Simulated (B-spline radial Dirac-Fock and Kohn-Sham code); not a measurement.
## Ionisation of each subshell: Ds¹⁸⁺

System: darmstadtium as Ds¹⁸⁺, [Rn] 5f6 (tabulated as the ground configuration, which this calculation does not bear out); nuclear rms radius 6.0522 fm (A = 282).

Input file task.json (cfg lists n, l and occupation; rrms is the nuclear radius in fm):

```json
{"items": [{
  "Z": 110,
  "q": 18,
  "cfg": [[1, 0, 2], [2, 0, 2], [2, 1, 6], [3, 0, 2], [3, 1, 6], [3, 2, 10], [4, 0, 2], [4, 1, 6], [4, 2, 10], [4, 3, 14], [5, 0, 2], [5, 1, 6], [5, 2, 10], [5, 3, 6], [6, 0, 2], [6, 1, 6]],
  "A": 282,
  "rrms": 6.0522,
  "do": ["binding"]
}]}
```

Run with: `python xray_run.py task.json out`

Level of theory: Dirac-Fock ΔSCF + Breit + QED; an atomic code on a B-spline grid. Correlation energy is missing from these numbers. Energies are counted from the vacuum level.

All terms are in eV, carry their sign (relaxation lowers the binding energy) and add up to the binding energy; ⟨r⟩ is the mean radius of the orbital in the initial state.

```tsv
subshell	−ε (Koopmans)	relaxation	Breit	self-energy	vacuum polarisation	binding energy	⟨r⟩ (bohr)
K (1s)	183647.5	-118.71	-920.65	-746.46	252.07	182113.8	0.010
L1 (2s)	37542.0	-66.53	-127.73	-140.93	47.84	37254.7	0.042
L2 (2p1/2)	36484.2	-74.45	-213.12	-29.12	11.14	36178.6	0.033
L3 (2p3/2)	26695.3	-62.84	-93.38	-12.52	-1.28	26525.3	0.046
M1 (3s)	10419.8	-35.30	-27.52	-32.57	11.54	10335.9	0.110
M2 (3p1/2)	9918.7	-37.58	-45.71	-7.58	2.99	9830.8	0.102
M3 (3p3/2)	7544.5	-31.45	-18.82	-3.64	-0.43	7490.2	0.125
M4 (3d3/2)	6775.0	-35.91	-18.35	1.71	-0.47	6722.0	0.107
M5 (3d5/2)	6362.3	-34.13	-12.26	0.76	-0.43	6316.3	0.113
N1 (4s)	3292.9	-14.73	-7.17	-9.21	3.30	3265.1	0.237
N2 (4p1/2)	3050.4	-15.19	-11.96	-1.96	0.84	3022.1	0.232
N3 (4p3/2)	2370.7	-12.19	-4.19	-0.89	-0.16	2353.3	0.274
N4 (4d3/2)	1994.7	-12.87	-3.66	0.58	-0.17	1978.5	0.265
N5 (4d5/2)	1882.0	-12.11	-2.08	0.33	-0.15	1868.0	0.277
N6 (4f5/2)	1389.2	-13.69	-0.72	0.60	-0.13	1375.3	0.256
N7 (4f7/2)	1356.7	-13.27	0.01	0.48	-0.13	1343.8	0.262
O1 (5s)	1150.7	-4.59	-1.98	-2.68	0.97	1142.5	0.468
O2 (5p1/2)	1040.2	-4.50	-3.23	-0.50	0.23	1032.2	0.476
O3 (5p3/2)	843.2	-3.28	-0.98	-0.20	-0.06	838.7	0.551
O4 (5d3/2)	676.1	-3.04	-0.73	0.21	-0.06	672.5	0.579
O5 (5d5/2)	646.0	-2.77	-0.33	0.14	-0.05	643.0	0.600
O6,7 (5f)	448.9	-2.21	0.14	0.16	-0.04	446.9	0.669
P1 (6s)	485.4	-0.76	-0.61	-0.84	0.30	483.5	0.883
P2 (6p1/2)	436.9	-0.76	-0.96	-0.15	0.07	435.1	0.916
P3 (6p3/2)	376.4	-0.48	-0.28	-0.05	-0.02	375.6	1.045
```

For the deepest level, K (1s), the Breit terms make up -0.506 % of the binding energy, QED -0.271 % and orbital relaxation -0.065 %.

Spin-orbit splittings: 2p 9653.3 eV, 3p 2340.6 eV, 3d 405.7 eV, 4p 668.8 eV, 4d 110.6 eV, 4f 31.51 eV, 5p 193.5 eV, 5d 29.45 eV.

Going to the tabulated ground configuration of the next ion removes an electron from O6,7 (5f), computed at 446.9 eV. NIST lists 442 ± 3 eV as the ionisation energy of this species (theoretical), -4.94 eV from the computed value. Where a p, d or f shell is open in either ion the computed value averages over both j values and all terms, while the table refers to the lowest levels; that difference holds spin-orbit splitting (largest in heavy or highly charged ions), term energies where several electrons share open shells, and correlation, and it can reach 10 % or more.
